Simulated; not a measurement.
# Nudged elastic band run: FH3O2Zn

Input:

```yaml
crystal:
  periodic: [false, false, false]
  atoms:
    - { symbol: Zn, position_ang: [-0.074442, -0.22992, 0.048627] }
    - { symbol: O, position_ang: [-0.120815, -0.106033, 1.866268] }
    - { symbol: H, position_ang: [-0.83866, 0.039686, 2.456705] }
    - { symbol: O, position_ang: [-0.383128, -0.281489, -1.705534] }
    - { symbol: H, position_ang: [0.311013, -0.461086, -2.31775] }
    - { symbol: F, position_ang: [2.036462, -0.579538, 0.986902] }
    - { symbol: H, position_ang: [1.45757, -0.424919, 1.707982] }
basis:
  gaussian: { orbitals: def2-SVP }
hamiltonian:
  xc: hf
neb:
  order_check: false
  images: 5
  f_tol: 0.03
  max_iterations: 60
  final_atoms:
    - { symbol: Zn, position_ang: [0.78301901, -0.39085906, -0.17036938] }
    - { symbol: O, position_ang: [-0.01279044, -0.05643374, 1.77734531] }
    - { symbol: H, position_ang: [-0.82783663, -0.03895966, 2.25666736] }
    - { symbol: O, position_ang: [-0.4245859, -0.26226979, -1.49377132] }
    - { symbol: H, position_ang: [-0.16848034, -0.38558208, -2.39221504] }
    - { symbol: F, position_ang: [2.32642485, -0.67225678, 0.70072376] }
    - { symbol: H, position_ang: [0.71224945, -0.23693788, 2.36481932] }
  initial_path:
    images:
      - { positions_ang: [[-0.074442, -0.22992, 0.048627], [-0.120815, -0.106033, 1.866268], [-0.83866, 0.039686, 2.456705], [-0.383128, -0.281489, -1.705534], [0.311013, -0.461086, -2.31775], [2.036462, -0.579538, 0.986902], [1.45757, -0.424919, 1.707982]] }
      - { positions_ang: [[-0.04942626, -0.15006011, 0.03447206], [-0.06978535, -0.07024332, 1.95948256], [-0.85195359, -0.0601518, 2.46964182], [-0.26404668, -0.18211869, -1.73156542], [0.27468331, -0.60912938, -2.25440892], [1.96631331, -0.56749651, 0.8604907], [1.38221526, -0.40409919, 1.70508719]] }
      - { positions_ang: [[-0.02441052, -0.07020023, 0.02031713], [-0.0187557, -0.03445364, 2.05269711], [-0.86524718, -0.1599896, 2.48257864], [-0.14496537, -0.08274837, -1.75759684], [0.23835363, -0.75717275, -2.19106784], [1.89616461, -0.55545503, 0.73407941], [1.30686053, -0.38327938, 1.70219239]] }
      - { positions_ang: [[0.00060522, 0.00965966, 0.00616219], [0.03227396, 0.00133604, 2.14591167], [-0.87854077, -0.2598274, 2.49551546], [-0.02588405, 0.01662194, -1.78362825], [0.20202394, -0.90521613, -2.12772676], [1.82601592, -0.54341354, 0.60766811], [1.23150579, -0.36245957, 1.69929758]] }
      - { positions_ang: [[0.26140982, -0.12384658, -0.05268167], [0.01725249, -0.01792056, 2.02305621], [-0.86163939, -0.18620482, 2.41589942], [-0.15878467, -0.07634197, -1.68700928], [0.07852252, -0.73200478, -2.21588952], [1.9928189, -0.58636129, 0.63868666], [1.05842034, -0.320619, 1.92113816]] }
      - { positions_ang: [[0.52221441, -0.25735282, -0.11152552], [0.00223103, -0.03717715, 1.90020076], [-0.84473801, -0.11258224, 2.33628339], [-0.29168529, -0.16930588, -1.5903903], [-0.04497891, -0.55879343, -2.30405228], [2.15962187, -0.62930904, 0.66970521], [0.8853349, -0.27877844, 2.14297874]] }
      - { positions_ang: [[0.78301901, -0.39085906, -0.17036938], [-0.01279044, -0.05643374, 1.77734531], [-0.82783663, -0.03895966, 2.25666736], [-0.4245859, -0.26226979, -1.49377132], [-0.16848034, -0.38558208, -2.39221504], [2.32642485, -0.67225678, 0.70072376], [0.71224945, -0.23693788, 2.36481932]] }
```

Run as:

```bash
$ dft run input.yaml --threads 1 --pin off --max-ram 2048MiB --backend cpu --events-out ev --progress --plain --runs-dir out
```

Output, in part (warnings, iteration lines, the closing report on the highest movable image, with atoms numbered from 0):

```
NEB end point (image 0): max|allowed force component| = 1.737e-2 eV/Å (the criterion of neb.relax_end_points is 1.000e-2)
NEB end point (image 6): max|allowed force component| = 1.756e-2 eV/Å (the criterion of neb.relax_end_points is 1.000e-2)
NEB iter   1: max|band force component| = 6.409e0 eV/Å  barrier→ = 1.6105 eV  barrier← = 2.2222 eV  Δτ_max = 0.2000 Å  (257 SCF iters)
NEB iter   2: max|band force component| = 1.812e0 eV/Å  barrier→ = 0.4243 eV  barrier← = 1.0360 eV  Δτ_max = 0.2000 Å  (186 SCF iters)
NEB iter   3: max|band force component| = 1.400e0 eV/Å  barrier→ = 0.1848 eV  barrier← = 0.7965 eV  Δτ_max = 0.1763 Å  (186 SCF iters)
NEB iter   4: max|band force component| = 5.390e-1 eV/Å  barrier→ = 0.1571 eV  barrier← = 0.7688 eV  Δτ_max = 0.1973 Å  (185 SCF iters)
NEB iter   5: max|band force component| = 9.047e-1 eV/Å  barrier→ = 0.1400 eV  barrier← = 0.7517 eV  Δτ_max = 0.0749 Å  (189 SCF iters)
NEB iter   6: max|band force component| = 3.131e-1 eV/Å  barrier→ = 0.1178 eV  barrier← = 0.7295 eV  CI = image 2  Δτ_max = 0.0991 Å  (190 SCF iters)
NEB iter   7: max|band force component| = 2.604e-1 eV/Å  barrier→ = 0.1562 eV  barrier← = 0.7679 eV  CI = image 2  Δτ_max = 0.0986 Å  (192 SCF iters)
NEB iter   8: max|band force component| = 1.514e-1 eV/Å  barrier→ = 0.1541 eV  barrier← = 0.7658 eV  CI = image 2  Δτ_max = 0.1304 Å  (189 SCF iters)
NEB iter   9: max|band force component| = 1.099e-1 eV/Å  barrier→ = 0.1446 eV  barrier← = 0.7563 eV  CI = image 2  Δτ_max = 0.0942 Å  (186 SCF iters)
NEB iter  10: max|band force component| = 1.268e-1 eV/Å  barrier→ = 0.1383 eV  barrier← = 0.7500 eV  CI = image 2  Δτ_max = 0.0478 Å  (189 SCF iters)
NEB iter  11: max|band force component| = 2.234e-1 eV/Å  barrier→ = 0.1373 eV  barrier← = 0.7490 eV  CI = image 2  Δτ_max = 0.0239 Å  (190 SCF iters)
NEB iter  12: max|band force component| = 3.367e-1 eV/Å  barrier→ = 0.1354 eV  barrier← = 0.7471 eV  CI = image 2  Δτ_max = 0.0120 Å  (194 SCF iters)
NEB iter  13: max|band force component| = 7.628e-2 eV/Å  barrier→ = 0.1352 eV  barrier← = 0.7469 eV  CI = image 2  Δτ_max = 0.0164 Å  (195 SCF iters)
NEB iter  14: max|band force component| = 2.720e-2 eV/Å  barrier→ = 0.1351 eV  barrier← = 0.7469 eV  CI = image 2  Δτ_max = 0.0000 Å  (503 SCF iters)
Total energy: -55192.85938538 eV, -2028.3001713491 hartree
Atom 0 at     0.183664    -0.222855    -0.016716 Å, force     0.000552     0.003748    -0.006279 eV/Å
Atom 1 at    -0.035752     0.063790     1.857073 Å, force    -0.002908    -0.004630     0.016122 eV/Å
Atom 2 at    -0.665051    -0.162366     2.520816 Å, force     0.002241    -0.006489    -0.009160 eV/Å
Atom 3 at    -0.367068    -0.278103    -1.716259 Å, force    -0.007255    -0.000899    -0.004505 eV/Å
Atom 4 at     0.227089    -0.500788    -2.413474 Å, force     0.005919     0.000243     0.003328 eV/Å
Atom 5 at     1.911567    -0.605640     1.047917 Å, force     0.002481    -0.022403    -0.010469 eV/Å
Atom 6 at     1.133552    -0.337335     1.763844 Å, force    -0.001030     0.030431     0.010963 eV/Å
Dipole moment:    -0.131156    -0.113466     0.296447 e Å
```

The run converged. A vibrational analysis at the climbing image gives one clearly imaginary mode, 917i cm⁻¹: a first-order saddle point. The orbitals stay closed-shell, which can raise the energy where a bond breaks towards radicals; this wasn't checked here.

Final band (atoms are numbered from 1 in the order of the input):

```csv
image,path coordinate (Å),energy (eV),F6–H7 (Å),Zn1–F6 (Å),O2–H7 (Å)
0,0.00,0.000,0.94,2.34,1.62
1,0.31,0.033,0.96,2.24,1.49
2,0.62,0.135,1.09,2.07,1.24
3,0.98,-0.284,1.48,1.90,1.01
4,1.34,-0.542,1.83,1.82,0.96
5,1.70,-0.600,2.09,1.80,0.95
6,2.06,-0.612,2.36,1.79,0.95
```

Run time: 100 s on 1 thread of Arm Neoverse V2, with other jobs on the host, peak memory 0.17 GiB.
